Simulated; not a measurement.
Values are calculated unless marked as measured or tabulated.
Species: Ac XLIII. Configuration: [Kr] 4d10 4f1 (the NIST ground configuration).

Level of theory: scalar-relativistic Kohn-Sham, PBEsol, spin-polarised, spherical densities, finite nucleus; open shells are filled with parallel spins first (spin-orbit coupling, left out, can overturn this in heavy ions); Fermi nuclear charge, rms radius 5.6697 fm (a radial shooting solver on a logarithmic mesh with Libxc functionals).

Energy parts (Ry):
total: -49210.5507
kinetic: 57391.2822
electron-nucleus: -117481.4574
Hartree: 11607.4840
exchange-correlation: -727.8595

Orbitals (lengths in bohr, moments of r in powers of bohr; r(max) is where P^2 peaks):
orbital  occ.  eigenvalue (Ry)    r(max)
1s up       1        -7993.921  0.008621
1s down     1        -7993.921  0.008621
2s up       1        -1584.490   0.05082
2s down     1        -1584.484   0.05082
2p up       3        -1352.822   0.04304
2p down     3        -1352.817   0.04304
3s up       1        -493.7488    0.1433
3s down     1        -493.6172    0.1433
3p up       3        -428.6078    0.1451
3p down     3        -428.4705    0.1451
3d up       5        -369.6854    0.1184
3d down     5        -369.5796    0.1184
4s up       1        -209.1624    0.3104
4s down     1        -208.9877    0.3104
4p up       3        -186.0871    0.3262
4p down     3        -185.9251    0.3263
4d up       5        -163.0167    0.3229
4d down     5        -162.8536    0.3230
4f up       1        -140.7553    0.2688
4f down     0        -140.5579    0.2689

The highest occupied level is 4f up at -1915.1 eV. Spin moment in Bohr magnetons: 1.

Run time: the calculation behind this took 0.18 s of wall time on one thread (processor not recorded).
